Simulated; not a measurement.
Reactions of CH6BNSeSi, SMILES `[SiH3]B1NC1[SeH]`.

Isolated molecules relaxed with PBE0-D4/def2-TZVP; ΔE leaves out vibrations. CCSD(T)/CBS adds triple-zeta CCSD(T) − MP2 to the extrapolated MP2 energy (def2 sets, frozen cores). This one scheme is used for every species. Double bonds are as drawn, so ΔE can hold a change between cis and trans. DFT in def2-TZVPP. For Ge, Se outer-core shells are correlated without core-valence functions, which leaves a few kJ/mol of doubt a bond. Scalar relativity is left out up to krypton. Each species was taken in one conformer, which may not be the lowest.

```tsv
reaction	PBE0-D4 (kJ/mol)
`[SiH3]B1NC1[SeH]` + `O/C=C\Cl` → `O/C=C(/Cl)[SeH]` + `[SiH3]B1CN1`	35
`[SiH3]B1NC1[SeH]` + `[SeH][SiH2][SeH]` → `[SeH][SiH]([SeH])[SeH]` + `[SiH3]B1CN1`	-100
`[SiH3]B1NC1[SeH]` + `C#CC` → `C#CC[SeH]` + `[SiH3]B1CN1`	26
`[SiH3]B1NC1[SeH]` + `C[O][GeH]([F])[F]` → `C[O][Ge]([F])([F])[SeH]` + `[SiH3]B1CN1`	-89
`[SiH3]B1NC1[SeH]` + `N=C(O)[SiH3]` → `N=C(O)[SiH2][SeH]` + `[SiH3]B1CN1`	-81
`[SiH3]B1NC1[SeH]` + PH₃ → `P[SeH]` + `[SiH3]B1CN1`	-50
```

Question: Give the CCSD(T)/CBS values in the same order. (An estimate is asked.)

Answer: Computed: 35, -99, 25, -86, -79, -46 kJ/mol.

Largest T1 diagnostic: 0.014, for `N=C(O)[SiH3]`.

Wall times of runs on species here: PBE0-D4/def2-TZVP vibrational analysis (11 runs), 8.5 s to 3.4 min each. They ran on 2 to 4 threads of various Arm Neoverse and Intel Xeon processors (where recorded). Some shared hosts; development build.
